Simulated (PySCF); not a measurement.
The geometry has D3d symmetry (within 0.05 Å) and had no frequency check at the DFT level, so a distortion to lower symmetry isn't ruled out.

B3LYP has the VWN-RPA correlation part, as in Gaussian. Excitations are Tamm–Dancoff values on a coarser integration grid. The basis has no diffuse functions, so Rydberg states are missing or too high.

Cartesian coordinates (Å):
```xyz
43

K      0.0013    -0.0015     0.0006
C     -0.6081     3.5518    -0.3801
C      0.8795     3.4672    -0.5786
O      1.3936     2.4085     0.1902
C      2.7943     2.3029     0.1325
C      3.2508     1.2054     1.0527
O      2.7203    -0.0209     0.6160
C      3.1607    -1.1223     1.3704
C      2.6130    -2.3881     0.7728
O      1.2092    -2.3681     0.8424
C      0.6084    -3.5516     0.3793
C     -0.8792    -3.4673     0.5779
O     -1.3938    -2.4085    -0.1905
C     -2.7943    -2.3029    -0.1320
C     -3.2511    -1.2054    -1.0520
O     -2.7201     0.0210    -0.6159
C     -3.1611     1.1224    -1.3701
C     -2.6131     2.3883    -0.7728
O     -1.2091     2.3679    -0.8422
H     -0.9928     4.4278    -0.9361
H     -0.8356     3.7086     0.6923
H      1.3351     4.4284    -0.2739
H      1.1070     3.3129    -1.6514
H      3.1241     2.0867    -0.9024
H      3.2706     3.2515     0.4450
H      4.3569     1.1753     1.0505
H      2.9229     1.4227     2.0879
H      4.2659    -1.1777     1.3718
H      2.8279    -1.0291     2.4226
H      3.0195    -3.2517     1.3326
H      2.9474    -2.4822    -0.2788
H      0.9931    -4.4280     0.9345
H      0.8358    -3.7075    -0.6933
H     -1.3347    -4.4284     0.2729
H     -1.1067    -3.3134     1.6508
H     -3.2709    -3.2514    -0.4443
H     -3.1236    -2.0867     0.9030
H     -4.3572    -1.1750    -1.0492
H     -2.9239    -1.4228    -2.0874
H     -4.2662     1.1777    -1.3711
H     -2.8288     1.0292    -2.4224
H     -3.0193     3.2518    -1.3329
H     -2.9476     2.4828     0.2787
```
Charge +1, spin multiplicity 1.

**Question.** What S1 excitation (TDA), T1 excitation (TDA), total energy, charge on the central atom (Mulliken) and LUMO does B3LYP-D3(BJ)/def2-SVP // PBE0-D3(BJ)/def2-SVP (PySCF) give?

**Answer.** 
```
Item                                           Value
-------------------------------------  -------------
S1 excitation (TDA)                          6.80 eV
T1 excitation (TDA)                          6.74 eV
total energy                           -1522.1894 Ha
charge on the central atom (Mulliken)         0.54 e
LUMO                                        -2.92 eV
```
